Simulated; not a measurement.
Reactions of C2H8O3Si2, SMILES `C=C[Si](O)(O)O[SiH3]`.

Isolated molecules relaxed with PBE0-D4/def2-TZVP; ΔE leaves out vibrations. CBS: MP2 limit from def2 TZ/QZ plus the TZ coupled-cluster correction, frozen cores. DFT in def2-TZVPP. For Br, Ga, Ge outer-core shells are correlated without core-valence functions, which leaves a few kJ/mol of doubt a bond. Scalar relativity is left out up to krypton. One conformer a species, not always the lowest.

```csv
reaction,PBE0-D4 (eV),PBE-D4 (eV),MP2/CBS(def2) (eV),CCSD(T)/CBS(def2) (eV)
`C=C[Si](O)(O)O[SiH3]` + `C[O][GeH2][CH3]` → `C[O][GeH]([CH3])[SiH3]` + `C=C[Si](O)(O)O`,0.78,0.68,0.98,0.93
`C=C[Si](O)(O)O[SiH3]` + `[OH][Al]([Cl])[Br]` → `[SiH3][O][Al]([Cl])[Br]` + `C=C[Si](O)(O)O`,-0.04,-0.02,-0.04,-0.05
`C=C[Si](O)(O)O[SiH3]` + `[CH3][Ga]([CH3])[OH]` → `[CH3][Ga]([CH3])[O][SiH3]` + `C=C[Si](O)(O)O`,-0.03,-0.02,-0.02,-0.02
`C=C[Si](O)(O)O[SiH3]` + `OB(S)Cl` → `[SiH3]OB(S)Cl` + `C=C[Si](O)(O)O`,0.21,0.20,0.19,0.20
`C=C[Si](O)(O)O[SiH3]` + HBr → `[SiH3]Br` + `C=C[Si](O)(O)O`,0.05,0.03,0.08,0.12
`C=C[Si](O)(O)O[SiH3]` + `C[SiH2]F` → `F[SiH2]C[SiH3]` + `C=C[Si](O)(O)O`,0.96,0.91,1.06,1.05
```

Largest T1 diagnostic: 0.013, for `[CH3][Ga]([CH3])[OH]`.

Wall times of runs on species here: PBE0-D4/def2-TZVP vibrational analysis (12 runs), 3.5 s to 4.6 min each. They ran on 2 to 4 threads of various AMD EPYC, Arm Neoverse and Intel Xeon processors (where recorded), plus one NVIDIA H100 GPU for 2 of the runs. Some shared hosts and GPUs; development build.
